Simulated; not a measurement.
`N[SiH2][CH2][GeH3]` + `[F][Ga]([SiH3])[Cl]` → `N[SiH2][Ga]([F])[SiH3]` + `Cl[CH2][GeH3]`  (redistribution)

Computed with an electronic-structure code on PBE0-D4/def2-TZVP structures; ΔE is electronic, products minus reactants. CCSD(T)/CBS adds triple-zeta CCSD(T) − MP2 to the extrapolated MP2 energy (def2 sets, frozen cores). DFT in def2-TZVPP. B3LYP here is the variant with VWN-RPA as its local correlation; programs differ in this. For Ga, Ge outer-core shells are correlated without core-valence functions, which leaves a few kJ/mol of doubt a bond. Scalar relativity is left out up to krypton. Each species was taken in one conformer, which may not be the lowest.

```json
{"level": "r2SCAN-D4", "ΔE (eV)": "2.09"}
{"level": "B3LYP", "ΔE (eV)": "1.98"}
```

Q: What does CCSD(T)/CBS give? (Best estimate.)

A: Computed: +2.11 eV. The listed levels differ from it by -0.02, -0.13 eV.

Largest T1 diagnostic among the species: 0.014.

From PBE to PBE0 (25 % exact exchange), in def2-TZVPP and without D4, ΔE moves by +0.14 eV. The D4 term adds +0.04 eV with B3LYP and +0.02 eV with PBE0; it sums over pairs of atoms, weighted by their polarisabilities, and B3LYP, whose exchange is more repulsive, gets the larger term.

CCSD(T)/CBS has its own doubt, a few kJ/mol and more with outer-core shells, so smaller differences from it don't rank the levels.

Wall times of runs on species here (7 to 13 atoms): PBE0-D4/def2-TZVPP single point (4 runs), 1.8 to 9 s each on 2 to 4 threads, plus one NVIDIA H100 GPU for one of the runs; PBE0-D4/def2-TZVP vibrational analysis (2 runs), 58 to 99 s each on 2 to 4 threads. They ran on various AMD EPYC and Arm Neoverse processors (where recorded). Some hosts and some GPUs were shared with other jobs. The program was a development build.
